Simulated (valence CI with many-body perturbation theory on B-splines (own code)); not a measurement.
## Energy levels of Rf⁹⁷⁺

Calculated by relativistic CI+MBPT: five valence electrons over a frozen Dirac-Fock core [He], a basis of 9 s, 9 p, 8 d, 6 f, 3 g, 1 h functions for each j, with the one-electron correlation potential Σ1 (screened to all orders), the two-electron term Σ2, the three-electron term Σ3, Breit, model QED; selected single and double excitations, second order for the rest (own B-spline code, finite nucleus).

No measured spectrum was set against this ion. As an estimate, large intervals hold to a few tenths of a per cent, small ones and those within an open d or f shell to about a per cent. Among the levels kept, up to 1500 cm⁻¹ of a level comes from second order outside the variational space, and about a tenth of that is noise between levels of different J, which matters for small intervals.

Levels 1 to 45 of 79, with energies above the lowest level, (2s^2 2p1/2^2 2p3/2) J=3/2. "Leading %" is the weight of the configuration and term that name the level; weights of strongly mixed levels are sums over their largest components and can fall short. In the jj column 3d3/2^4 stands for four electrons in 3d with j = 3/2. Lifetimes count E1, E2, E3, M1 and M2 decay at the calculated energies, and are blank where another channel may lead or the interval is too uncertain; long ones can be off by a factor of two.

```tsv
No.	Configuration	Term	J	E (eV)	Leading %	Lifetime	Second component	Leading jj
1	2s2 2p3	2P°	3/2	0	50		28 % 2s2 2p3 2D°	2s^2 2p1/2^2 2p3/2 (100 %)
2	2s2 2p3	4S°	3/2	7400	56	302 fs	44 % 2s2 2p3 2D°	2s^2 2p1/2 2p3/2^2 (100 %)
3	2s2 2p3	2D°	5/2	7416	100	1.57 ps		2s^2 2p1/2 2p3/2^2 (100 %)
4	2s2 2p3	2P°	1/2	7515	100	568 fs		2s^2 2p1/2 2p3/2^2 (100 %)
5	2s 2p4	4P	5/2	8003	68	8.43 fs	32 % 2s 2p4 2D	2s 2p1/2^2 2p3/2^2 (100 %)
6	2s 2p4	2S	1/2	8181	66	2.57 fs	23 % 2s 2p4 4P	2s 2p1/2^2 2p3/2^2 (100 %)
7	2s 2p4	2P	3/2	8184	54	1.32 fs	34 % 2s 2p4 2D	2s 2p1/2^2 2p3/2^2 (100 %)
8	2s2 2p3	2P°	3/2	14956	50	107 fs	28 % 2s2 2p3 2D°	2s^2 2p3/2^3 (99 %)
9	2s 2p4	4P	3/2	15466	87	2.64 fs	9 % 2s 2p4 2D	2s 2p1/2 2p3/2^3 (100 %)
10	2s 2p4	2D	5/2	15506	68	2.68 fs	32 % 2s 2p4 4P	2s 2p1/2 2p3/2^3 (100 %)
11	2s 2p4	2D	3/2	15637	58	1.12 fs	41 % 2s 2p4 2P	2s 2p1/2 2p3/2^3 (100 %)
12	2s 2p4	2P	1/2	15637	66	1.11 fs	34 % 2s 2p4 4P	2s 2p1/2 2p3/2^3 (100 %)
13	2p5	2P°	3/2	16304	99	895 as		2p1/2^2 2p3/2^3 (99 %)
14	2s2 2p2 3s	4P	1/2	16837	45	696 as	33 % 2s2 2p2 3s 2S	2s^2 2p1/2^2 3s (100 %)
15	2s2 2p2 3p	2P°	1/2	17021	48	45.5 fs	37 % 2s2 2p2 3p 4D°	2s^2 2p1/2^2 3p1/2 (100 %)
16	2s2 2p2 3p	2P°	3/2	19218	36	13.8 fs	19 % 2s2 2p2 3p 4D°	2s^2 2p1/2^2 3p3/2 (100 %)
17	2s2 2p2 3d	2D	3/2	19351	44	924 as	31 % 2s2 2p2 3d 4F	2s^2 2p1/2^2 3d3/2 (100 %)
18	2s2 2p2 3d	2D	5/2	19831	38	165 as	18 % 2s2 2p2 3d 4D	2s^2 2p1/2^2 3d5/2 (100 %)
19	2s 2p4	4P	1/2	23107	43	1.30 fs	34 % 2s 2p4 2S	2s 2p3/2^4 (100 %)
20	2p5	2P°	1/2	23772	100	665 as		2p1/2 2p3/2^4 (100 %)
21	2s2 2p2 3s	4P	3/2	24282	88	1.19 fs	9 % 2s2 2p2 3s 2P	2s^2 2p1/2 2p3/2 3s (100 %)
22	2s2 2p2 3s	2D	5/2	24296	66	1.05 fs	34 % 2s2 2p2 3s 4P	2s^2 2p1/2 2p3/2 3s (100 %)
23	2s2 2p2 3s	2P	1/2	24298	67	525 as	33 % 2s2 2p2 3s 4P	2s^2 2p1/2 2p3/2 3s (100 %)
24	2s2 2p2 3s	2D	3/2	24309	64	549 as	35 % 2s2 2p2 3s 2P	2s^2 2p1/2 2p3/2 3s (100 %)
25	2s2 2p2 3p	4P°	1/2	24459	50	62.5 fs	28 % 2s2 2p2 3p 4D°	2s^2 2p1/2 2p3/2 3p1/2 (100 %)
26	2s2 2p2 3p	4D°	3/2	24462	53	56.6 fs	24 % 2s2 2p2 3p 2D°	2s^2 2p1/2 2p3/2 3p1/2 (100 %)
27	2s2 2p2 3p	2F°	5/2	24470	51	50.6 fs	30 % 2s2 2p2 3p 2D°	2s^2 2p1/2 2p3/2 3p1/2 (100 %)
28	2s2 2p2 3p	2P°	3/2	24564	43	30.1 fs	23 % 2s2 2p2 3p 2D°	2s^2 2p1/2 2p3/2 3p1/2 (99 %)
29	2s 2p3 3s	4P°	5/2	24825	50	1.38 fs	23 % 2s 2p3 3s 6S°	2s 2p1/2^2 2p3/2 3s (100 %)
30	2s 2p3 3s	2P°	3/2	24876	35	586 as	22 % 2s 2p3 3s 4S°	2s 2p1/2^2 2p3/2 3s (99 %)
31	2s 2p3 3s	2P°	1/2	24984	44	441 as	28 % 2s 2p3 3s 4D°	2s 2p1/2^2 2p3/2 3s (99 %)
32	2s 2p3 3s	2P°	3/2	25006	41	843 as	20 % 2s 2p3 3s 4S°	2s 2p1/2^2 2p3/2 3s (100 %)
33	2s 2p3 3p	2D	5/2	25019	27	396 as	19 % 2s 2p3 3p 4D	2s 2p1/2^2 2p3/2 3p1/2 (100 %)
34	2s 2p3 3p	4P	3/2	25024	30	999 as	19 % 2s 2p3 3p 6P	2s 2p1/2^2 2p3/2 3p1/2 (100 %)
35	2s2 2p2 4s	4P	1/2	25029	44	807 as	33 % 2s2 2p2 4s 2S	2s^2 2p1/2^2 4s (99 %)
36	2s2 2p2 4p	2P°	1/2	25103	47	1.99 fs	37 % 2s2 2p2 4p 4D°	2s^2 2p1/2^2 4p1/2 (99 %)
37	2s 2p3 3p	2D	3/2	25166	37	481 as	20 % 2s 2p3 3p 4F	2s 2p1/2^2 2p3/2 3p1/2 (100 %)
38	2s 2p3 3p	2P	1/2	25167	36	363 as	19 % 2s 2p3 3p 4P	2s 2p1/2^2 2p3/2 3p1/2 (99 %)
39	2s2 2p2 4p	2P°	3/2	26009	37	5.43 fs	19 % 2s2 2p2 4p 4D°	2s^2 2p1/2^2 4p3/2 (100 %)
40	2s2 2p2 4d	2D	3/2	26061	44	1.18 fs	31 % 2s2 2p2 4d 4F	2s^2 2p1/2^2 4d3/2 (100 %)
41	2s2 2p2 4d	2D	5/2	26265	38	405 as	17 % 2s2 2p2 4d 4D	2s^2 2p1/2^2 4d5/2 (100 %)
42	2s2 2p2 4f	2F°	5/2	26286	43	740 as	29 % 2s2 2p2 4f 4G°	2s^2 2p1/2^2 4f5/2 (100 %)
43	2s2 2p2 4f	2F°	7/2	26378	38	764 as	17 % 2s2 2p2 4f 2G°	2s^2 2p1/2^2 4f7/2 (100 %)
44	2s2 2p2 3p	4D°	5/2	26646	50	13.4 fs	36 % 2s2 2p2 3p 4P°	2s^2 2p1/2 2p3/2 3p3/2 (100 %)
45	2s2 2p2 3p	2P°	1/2	26651	38	13.0 fs	29 % 2s2 2p2 3p 4P°	2s^2 2p1/2 2p3/2 3p3/2 (100 %)
```

The ionisation energy to 2s2 2p2 3P_0 of the next ion comes out as 34614 eV (NIST: 34600 ± 400 eV (theoretical)). All 79 levels together are meant to be complete up to 27721 eV.

The calculation behind this took 2.9 min (wall time) on one thread of Arm Neoverse V1. The host was shared with other jobs.
